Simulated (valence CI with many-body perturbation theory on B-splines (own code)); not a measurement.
E1 line list for Mc101+

Computed by relativistic CI+MBPT: four valence electrons over a frozen Dirac-Fock core [Ne], radial functions for each j: 11 s, 11 p, 9 d, 7 f, 5 g, 2 h, 1 i, with the one-electron correlation potential Σ1, the two-electron term Σ2, the three-electron term Σ3, Breit, model QED; selected CI, second order for the rest (own B-spline code, finite nucleus).

The last digits are not significant, and no measured levels were compared; by estimate large intervals hold to a few tenths of a per cent, small ones and those within an open d or f shell to about a per cent. The start configuration was taken from a lighter ion of the sequence.

Lines 1 to 50 of 245 in falling wavelength, among levels below 69825 × 10³ cm⁻¹, chosen from the strongest by gf and those to the six lowest levels. Wavelengths and rates use the calculated energies. Electric multipoles are in the length gauge, E1 and E2 with the static RPA response of the core. Weak lines are less certain than strong ones. Lines between different terms over intervals too small for the method are left out, as are lines whose strength nearly cancels. The highest levels of a list are the least certain.

Levels are named by their leading jj configuration (3d3/2^4 stands for four electrons in 3d with j = 3/2), which in mixed levels can hold well under half, so a name can repeat and another be missing. Letters in brackets count levels of one name in rising energy.

```csv
λ vac (nm),Upper,Lower,A (s⁻¹),log gf,Branch %
4.542,(3s 3p1/2 3p3/2 3d3/2) J=4,(3s^2 3p3/2 3d3/2) J=3,2.35e+10,-1.18,5.2
4.011,(3s 3p1/2 3p3/2 3d5/2) J=5,(3s^2 3p3/2 3d5/2) J=4,4.54e+10,-0.92,54.7
3.953,(3s 3p1/2 3p3/2^2) J=3,(3s^2 3p3/2^2) J=2,4.05e+10,-1.18,0.1
3.886,(3s 3p1/2 3p3/2 3d5/2) J=4 [c],(3s^2 3p3/2 3d5/2) J=3,3.33e+10,-1.17,0.0
3.865,(3s 3p1/2^2 3p3/2) J=2,(3s^2 3p1/2 3p3/2) J=2,3.25e+10,-1.44,41.5
3.850,(3s 3p1/2 3p3/2 3d5/2) J=3 [b],(3s^2 3p3/2 3d5/2) J=2,4.82e+10,-1.12,0.2
3.780,(3s 3p1/2 3p3/2 3d3/2) J=3 [c],(3s^2 3p3/2 3d3/2) J=3,5.10e+10,-1.12,0.0
3.764,(3s 3p1/2^2 3d5/2) J=3,(3s^2 3p1/2 3d5/2) J=3,4.27e+10,-1.20,1.1
3.718,(3s 3p1/2^2 3p3/2) J=2,(3s^2 3p1/2 3p3/2) J=1,4.40e+10,-1.34,56.4
3.703,(3s 3p1/2^2 3d5/2) J=3,(3s^2 3p1/2 3d5/2) J=2,6.45e+10,-1.03,1.7
3.664,(3s 3p1/2 3p3/2 3d5/2) J=2 [b],(3s^2 3p3/2 3d5/2) J=2,4.34e+10,-1.36,0.1
3.605,(3s 3p1/2^2 3d3/2) J=1,(3s^2 3p1/2 3d3/2) J=2,8.55e+10,-1.30,59.9
3.591,(3p1/2^2 3p3/2 3d3/2) J=2,(3s 3p1/2 3p3/2 3d3/2) J=3 [b],4.54e+10,-1.36,0.0
3.579,(3s 3p1/2 3p3/2 3d5/2) J=2 [c],(3s^2 3p3/2 3d5/2) J=3,4.54e+10,-1.36,0.1
3.555,(3s 3p1/2 3p3/2 3d5/2) J=3 [d],(3s^2 3p3/2 3d5/2) J=3,5.19e+10,-1.16,0.0
3.536,(3s 3p1/2 3p3/2^2) J=2 [b],(3s^2 3p3/2^2) J=2,6.62e+10,-1.21,0.1
3.532,(3s 3p1/2 3p3/2 3d5/2) J=4 [b],(3s^2 3p3/2 3d5/2) J=4,2.59e+10,-1.36,0.2
3.475,(3s 3p1/2^2 3d3/2) J=1,(3s 3p1/2^2 3p3/2) J=1,3.87e+10,-1.68,27.1
3.466,(3s 3p1/2^2 3d5/2) J=2,(3s^2 3p1/2 3d5/2) J=3,9.86e+10,-1.05,2.4
3.458,(3s 3p1/2^2 3d3/2) J=2,(3s^2 3p1/2 3d3/2) J=2,7.44e+10,-1.18,33.8
3.449,(3s 3p1/2^2 3p3/2) J=1,(3s^2 3p1/2 3p3/2) J=2,9.79e+10,-1.28,0.2
3.446,(3p1/2^2 3p3/2 3d3/2) J=3,(3s 3p1/2 3p3/2 3d3/2) J=3 [c],6.03e+10,-1.12,0.0
3.418,(3p1/2^2 3p3/2 3d3/2) J=2,(3s 3p1/2 3p3/2 3d3/2) J=2 [b],6.86e+10,-1.22,0.1
3.372,(3s 3p1/2 3p3/2 3d5/2) J=3 [c],(3s^2 3p3/2 3d5/2) J=4,7.44e+10,-1.05,0.1
3.355,(3s 3p1/2 3p3/2 3d5/2) J=4 [c],(3s^2 3p3/2 3d5/2) J=4,4.02e+10,-1.21,0.0
3.348,(3s 3p1/2 3p3/2 3d3/2) J=2 [b],(3s 3p1/2 3p3/2^2) J=2 [b],6.25e+10,-1.28,0.1
3.338,(3s 3p1/2^2 3d3/2) J=2,(3s 3p1/2^2 3p3/2) J=1,2.59e+10,-1.66,11.8
3.332,(3s 3p1/2^2 3p3/2) J=1,(3s^2 3p1/2 3p3/2) J=1,4.06e+10,-1.69,0.1
3.329,(3s^2 3p1/2 3d3/2) J=2,(3s^2 3p1/2 3p3/2) J=2,3.21e+10,-1.57,98.9
3.312,(3s 3p1/2 3d3/2^2) J=2 [a],(3s 3p1/2 3p3/2 3d3/2) J=3 [a],5.36e+10,-1.36,0.5
3.280,(3s 3p1/2 3p3/2 3d3/2) J=2 [d],(3s^2 3p3/2 3d3/2) J=3,6.53e+10,-1.28,0.0
3.266,(3p1/2^2 3d3/2^2) J=2,(3p1/2^2 3p3/2 3d3/2) J=2,1.08e+11,-1.07,9.2
3.246,(3p1/2^2 3d3/2^2) J=2,(3s 3p1/2 3d3/2^2) J=3,1.62e+11,-0.89,13.9
3.237,(3p1/2^2 3p3/2^2) J=2,(3s 3p1/2 3p3/2^2) J=3,1.65e+11,-0.89,0.2
3.230,(3s 3p1/2 3d3/2^2) J=3,(3s 3p1/2 3p3/2 3d3/2) J=4,1.30e+11,-0.85,0.8
3.220,(3s^2 3p1/2 3d3/2) J=2,(3s^2 3p1/2 3p3/2) J=1,1.76e+08,-3.86,0.5
3.159,(3p1/2^2 3p3/2 3d3/2) J=1,(3p1/2^2 3p3/2^2) J=2,1.71e+11,-1.12,0.3
3.135,(3s 3p1/2^2 3d3/2) J=1,(3s 3p1/2^2 3p3/2) J=2,1.73e+10,-2.12,12.2
3.023,(3s 3p1/2^2 3d3/2) J=2,(3s 3p1/2^2 3p3/2) J=2,2.20e+10,-1.82,10.0
2.988,(3p1/2^2 3p3/2 3d3/2) J=3,(3s 3p1/2 3p3/2 3d3/2) J=4,4.91e+10,-1.34,0.0
2.641,(3s^2 3p1/2 3d3/2) J=1,(3s^2 3p1/2 3p3/2) J=2,2.05e+10,-2.19,0.0
2.572,(3s^2 3p1/2 3d3/2) J=1,(3s^2 3p1/2 3p3/2) J=1,5.49e+09,-2.79,0.0
1.351,(3s 3p1/2^2 3d5/2) J=2,(3s^2 3p1/2 3d3/2) J=1,5.44e+11,-1.13,13.2
1.342,(3s 3p1/2 3p3/2 3d5/2) J=4 [b],(3s^2 3p3/2 3d3/2) J=3,2.35e+11,-1.24,1.4
1.284,(3s 3p1/2 3p3/2 3d5/2) J=1 [a],(3s 3p1/2 3p3/2^2) J=1 [b],5.89e+11,-1.36,7.6
1.257,(3s 3p1/2^2 3d5/2) J=3,(3s^2 3p1/2 3d3/2) J=2,5.97e+10,-2.00,1.6
1.234,(3s 3p1/2 3p3/2 3d5/2) J=2 [b],(3s 3p1/2 3p3/2^2) J=2 [b],1.22e+12,-0.85,3.3
1.223,(3s 3p1/2 3p3/2 3d5/2) J=3 [c],(3s 3p1/2 3p3/2^2) J=2 [b],6.49e+11,-0.99,0.5
1.222,(3s 3p1/2^2 3d5/2) J=2,(3s^2 3p1/2 3d3/2) J=2,3.42e+09,-3.42,0.1
1.221,(3s 3p1/2 3p3/2 3d5/2) J=1 [c],(3s 3p1/2 3p3/2^2) J=1 [b],1.25e+12,-1.08,5.0
```

Question: How does gf follow from A for the line at 3.850 nm?

Answer: gf = 1.4992 × (2J+1)_upper × A / σ², with σ = 2597209 cm⁻¹ and 2J+1 = 7: gf = 0.0751.

Timing: the calculation behind this took 3.2 min (wall time) on one thread of Arm Neoverse V2. The host was shared with other jobs.
